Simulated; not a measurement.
Hf2+, configuration [Kr] 4d10 4f14 5s2 5p5 5d2 5f1 (not the ground configuration). All-electron calculation, scalar-relativistic Kohn-Sham, TASK exchange with Perdew-Wang LDA correlation, spin-polarised, spherical densities, finite nucleus; open shells are filled with parallel spins first (spin-orbit coupling, left out, can overturn this in heavy ions); meta-GGA in the generalised Kohn-Sham scheme; Fermi nuclear charge, rms radius 5.347 fm. Program: a radial shooting solver on a logarithmic mesh with Libxc functionals.

Normalised radial functions P(r) = r R(r), r in bohr:

r           5d up    5f up
0.001133   0.0000   0.0000
0.001573   0.0000   0.0000
0.002166   0.0000   0.0000
0.003007   0.0001   0.0000
0.004175   0.0002   0.0000
0.005749   0.0005   0.0000
0.007981   0.0013   0.0000
0.01108    0.0030   0.0000
0.01526    0.0068   0.0000
0.02118    0.0154   0.0001
0.0294     0.0330   0.0002
0.04049    0.0651   0.0005
0.05621    0.1187   0.0016
0.07802    0.1881   0.0041
0.1075     0.2404   0.0096
0.1492     0.2131   0.0202
0.2071     0.0442   0.0363
0.2852    -0.2124   0.0534
0.3958    -0.3710   0.0636
0.5495    -0.2222   0.0569
0.7567     0.1827   0.0323
1.051      0.6166  -0.0084
1.458      0.8179  -0.0629
2.008      0.7067  -0.1282
2.788      0.4087  -0.2147
3.87       0.1523  -0.3452
5.33       0.0360  -0.4434
7.398      0.0042  -0.3833
10.27      0.0002  -0.1663
14.14      0.0000  -0.0380
19.63      0.0000  -0.0031

5d up: eigenvalue -24.269 eV, 2 radial nodes at r = 0.220, 0.664 bohr, <r> = 1.82 bohr, 90 % of the charge inside 2.74 bohr. 5f up: eigenvalue -5.464 eV, 1 radial node at r = 0.990 bohr, <r> = 6.20 bohr, 90 % of the charge inside 8.89 bohr.

Empty levels of this run are not shown, since the potential may be unsettled where no density lies.

Timing: the calculation behind this needed 0.41 s of wall time on one thread (processor not recorded).
